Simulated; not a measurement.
Reactions of `BOB[SiH3]`.

Isolated molecules relaxed with PBE0-D4/def2-TZVP; ΔE leaves out vibrations. CBS: MP2 limit from def2 TZ/QZ plus the TZ coupled-cluster correction, frozen cores. This one scheme is used for every species. DFT in def2-TZVPP. For Ge, Se outer-core shells are correlated without core-valence functions, which leaves a few kJ/mol of doubt a bond. Scalar relativity is left out up to krypton. Each species was taken in one conformer, which may not be the lowest.

```
                                                           reaction  ωB97M-V (kJ/mol)  PBE-D4 (kJ/mol)  HF/CBS(def2) (kJ/mol)  CCSD(T)/CBS(def2) (kJ/mol)
            `BOB[SiH3]` + `[AlH2][SiH3]` → `BOB[SiH2][AlH2]` + SiH₄               -17              -32                     -1                         -16
`BOB[SiH3]` + `[CH3][GeH2][SeH]` → `B[CH2][GeH2][SeH]` + `OB[SiH3]`                87               76                    114                          87
                           `BOB[SiH3]` + CH₃SH → `CSB[SiH3]` + `BO`               -13              -33                     22                         -15
     `BOB[SiH3]` + `[CH3][AlH][OH]` → `B[O][AlH][CH3]` + `OB[SiH3]`               -37              -42                    -32                         -34
```

Largest T1 diagnostic: 0.017, for `BOB[SiH2][AlH2]`.

Wall times of runs on species here (5 to 12 atoms): PBE-D4/def2-TZVPP single point (12 runs), 0.4 to 3.1 s each; PBE0-D4/def2-TZVP vibrational analysis (12 runs), 7.5 s to 3.4 min each. They ran on 2 to 4 threads of various Arm Neoverse and Intel Xeon processors (where recorded). Some hosts were shared, so the times are rough. The program was a development build.
